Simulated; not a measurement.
Cost and result for the atomization energy of C₂H₇ClSi₂, SMILES `C=C[SiH]([SiH3])Cl` (12 atoms, 11 bonds).

```xyz
12

C     0.452    1.064   -2.079
C    -0.362    0.372   -1.285
Si    0.280   -0.801   -0.003
Si   -0.345   -0.178    2.165
Cl   -0.503   -2.690   -0.330
H     1.531    0.944   -2.035
H     0.079    1.777   -2.808
H    -1.436    0.525   -1.372
H     1.756   -0.891   -0.149
H     0.124   -1.192    3.146
H     0.250    1.143    2.508
H    -1.826   -0.073    2.241
```

Charge 0, multiplicity 1. Geometry: relaxed with PBE0-D4/def2-TZVP. It is one conformer, not always the lowest. Program: an electronic-structure code. All runs use 4 threads of an INTEL XEON PLATINUM 8581C on a shared host. Times are those of one run each, without the atoms' runs, and a repeat can differ threefold. Electronic energies, without spin–orbit coupling; frozen cores. CCSD(T)/CBS adds CCSD(T) − MP2 in def2-TZVPP to the MP2 limit, and its time is that of the two runs behind it. T1 = 0.012. HSE06 is the plane-wave form, built on full-range PBE exchange.

CCSD(T)/CBS is a level of theory with its own doubt, some kJ/mol a heavy atom from the limit and from the frozen cores, so smaller differences don't rank the functionals.

| level | functions | wall time | atomization (kJ/mol) | difference from CCSD(T)/CBS | per bond |
| --- | --- | --- | --- | --- | --- |
| PBE-D4/def2-TZVPP (with forces) | 286 | 2.2 s | 4220.2 | 30.1 | 2.7 |
| PBE0-D4/def2-TZVPP | 286 | 2.8 s | 4185.4 | -4.7 | -0.4 |
| r2SCAN-D4/def2-TZVPP (with forces) | 286 | 3.5 s | 4198.3 | 8.2 | 0.7 |
| CCSD(T)/def2-SVP | 117 | 3.7 s | 3941.6 | -248.5 | -22.6 |
| r2SCANh-D4/def2-TZVPP | 286 | 4.1 s | 4181.6 | -8.5 | -0.8 |
| B2PLYP/def2-TZVPP | 286 | 5 s | 4130.9 | -59.2 | -5.4 |
| PBE-QIDH/def2-TZVPP | 286 | 5 s | 4163.0 | -27.1 | -2.5 |
| HSE06-D4/def2-TZVPP | 286 | 6 s | 4187.7 | -2.4 | -0.2 |
| B97M-V/def2-TZVPP | 286 | 6.5 s | 4214.9 | 24.8 | 2.3 |
| ωB97M-V/def2-TZVPP (with forces) | 286 | 10 s | 4195.6 | 5.5 | 0.5 |
| MP2/def2-QZVPP | 534 | 21 s | 4174.6 | -15.5 | -1.4 |
| CCSD(T)/def2-TZVPP | 286 | 110 s | 4082.5 | -107.6 | -9.8 |
| CCSD(T)/CBS(def2) | – | 2.3 min | 4190.1 | 0.0 | 0.0 |

At CCSD(T), def2-SVP lies −248.4 kJ/mol from the extrapolated value and def2-TZVPP −107.5 kJ/mol: correlation converges slowly with the basis, and small sets miss more of it in the bonded molecule than in its fragments. Leaving LDA and LC-ωPBE aside and taking each functional with its dispersion term where it has one, the values, not all of them listed here, spread over 108.3 kJ/mol, from BHLYP-D4 to PBE-D4. LDA lies +495.2 kJ/mol from PBE without D4, its usual overbinding. The D4 term adds +49.2 kJ/mol with B3LYP and +26.2 kJ/mol with PBE0; it sums over pairs of atoms, weighted by their polarisabilities, and B3LYP, whose exchange is more repulsive, gets the larger term.

B3LYP here is the variant with VWN-RPA as its local correlation; programs differ in this.

Hardware used for the timed runs behind this: 2 to 4 threads of Intel Xeon Platinum 8581C (where recorded). Some machines were shared, and the program was a development build.
